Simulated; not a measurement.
Reactions of C$_{2}$H$_{8}$BClSi, SMILES `CB(C)[SiH2]Cl`.

Gas-phase electronic energies from the program, PBE0-D4/def2-TZVP geometries. CCSD(T)/CBS adds triple-zeta CCSD(T) − MP2 to the extrapolated MP2 energy (def2 sets, frozen cores). This one scheme is used for every species. Functionals use def2-TZVPP. def2 core potentials past Kr. For Ge, I, Sn outer-core shells are correlated without core-valence functions, which leaves a few kJ/mol of doubt a bond. Scalar relativity is left out up to krypton. One conformer a species, not always the lowest.

| reaction | MP2/CBS(def2) (kJ/mol) | B2PLYP (kJ/mol) | CCSD/CBS(def2) (kJ/mol) |
| --- | --- | --- | --- |
| `CB(C)[SiH2]Cl` + `BC[SiH3]` → `BCB(C)C` + `[SiH3][SiH2]Cl` | -20 | -21 | -21 |
| `CB(C)[SiH2]Cl` + NH₃ → `CB(C)N` + `[SiH3]Cl` | -150 | -154 | -147 |
| `CB(C)[SiH2]Cl` + `O[SiH](F)S` → `O[SiH](F)S[SiH2]Cl` + `CBC` | -92 | -80 | -80 |
| `CB(C)[SiH2]Cl` + `O[Si]Cl` → `CO[Si]Cl` + `CB[SiH2]Cl` | 113 | 101 | 106 |
| `CB(C)[SiH2]Cl` + `B[CH2][GeH3]` → `B[CH2][GeH2][CH3]` + `CB[SiH2]Cl` | 20 | 23 | 22 |
| `CB(C)[SiH2]Cl` + `CC(F)I` → `FC(I)[SiH2]Cl` + `CB(C)C` | -34 | -28 | -29 |
| `CB(C)[SiH2]Cl` + `BNC` → `BN(C)[SiH2]Cl` + `CBC` | -72 | -64 | -65 |
| `CB(C)[SiH2]Cl` + `N[SiH2]N` → `N[SiH2]N[SiH2]Cl` + `CBC` | -95 | -91 | -90 |
| `CB(C)[SiH2]Cl` + `NC[O][GeH3]` → `C[B](C)[GeH3]` + `NCO[SiH2]Cl` | -97 | -91 | -95 |
| `CB(C)[SiH2]Cl` + `[NH2][SnH2][F]` → `CB(N)[SiH2]Cl` + `[CH3][SnH2][F]` | -119 | -120 | -117 |

Give the CCSD(T)/CBS values in the same order. (An estimate is asked.)

The program gave: -22, -146, -81, 107, 21, -29, -64, -89, -94, -118 kJ/mol.

Largest T1 diagnostic: 0.014, for `CO[Si]Cl`.

Wall-clock times of runs on species here (4 to 15 atoms): PBE0-D4/def2-TZVPP single point (28 runs), 0.46 to 4.7 s each on 2 to 4 threads, plus one NVIDIA H100 GPU for one of the runs; PBE0-D4/def2-TZVP vibrational analysis (20 runs), 7.5 s to 3.2 min each on 2 to 4 threads. They ran on various AMD EPYC, Arm Neoverse and Intel Xeon processors (where recorded). Some hosts and some GPUs were shared with other jobs. The program was a development build.
